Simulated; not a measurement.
Calculated with an electronic-structure code (gas phase, PBE0-D4/def2-TZVP geometries, no zero-point term in ΔE). CCSD(T)/CBS is the MP2 limit (def2-TZVPP, def2-QZVPP) plus CCSD(T) − MP2 in def2-TZVPP, frozen cores. This one scheme is used for every species. DFT in def2-TZVPP. B3LYP here is the variant with VWN-RPA as its local correlation; programs differ in this. Each species was taken in one conformer, which may not be the lowest.

`O=C[SiH2]CS` + `BO` → `O=C[SiH2]BO` + CH₃SH  (formal exchange of groups at the Si–C bond)

```tsv
level	ΔE (kJ/mol)	difference from CCSD(T)/CBS
PBE-D4	-8.8	-11.7
ωB97X-V	-0.3	-3.2
r2SCAN	-3.7	-6.6
PBE0	-7.8	-10.7
B3LYP	-4.8	-7.7
HF/def2-TZVPP	8.2	5.3
CCSD(T)/def2-TZVPP	1.5	-1.4
MP2/def2-QZVPP	10.9	8.0
MP2/CBS(def2)	11.3	8.4
CCSD/CBS(def2)	3.9	1.0
CCSD(T)/CBS	2.9	0
```

Largest T1 diagnostic among the species: 0.017.

The D4 term adds +5.6 kJ/mol with B3LYP and +3.2 kJ/mol with PBE0; it sums over pairs of atoms, weighted by their polarisabilities, and B3LYP, whose exchange is more repulsive, gets the larger term. From PBE to PBE0 (25 % exact exchange), in def2-TZVPP and without D4, ΔE moves by +4.5 kJ/mol.

CCSD(T)/CBS has its own doubt, a few kJ/mol and more with outer-core shells, so smaller differences from it don't rank the levels.

Wall times of runs on species here (5 to 11 atoms): PBE0-D4/def2-TZVPP single point (4 runs), 0.35 to 3.3 s each; CCSD(T)/def2-TZVPP single point (4 runs), 1.4 s to 2.8 min each. They ran on 2 to 4 threads of various Arm Neoverse and Intel Xeon processors (where recorded). Some hosts were shared, so the times are rough. The program was a development build.
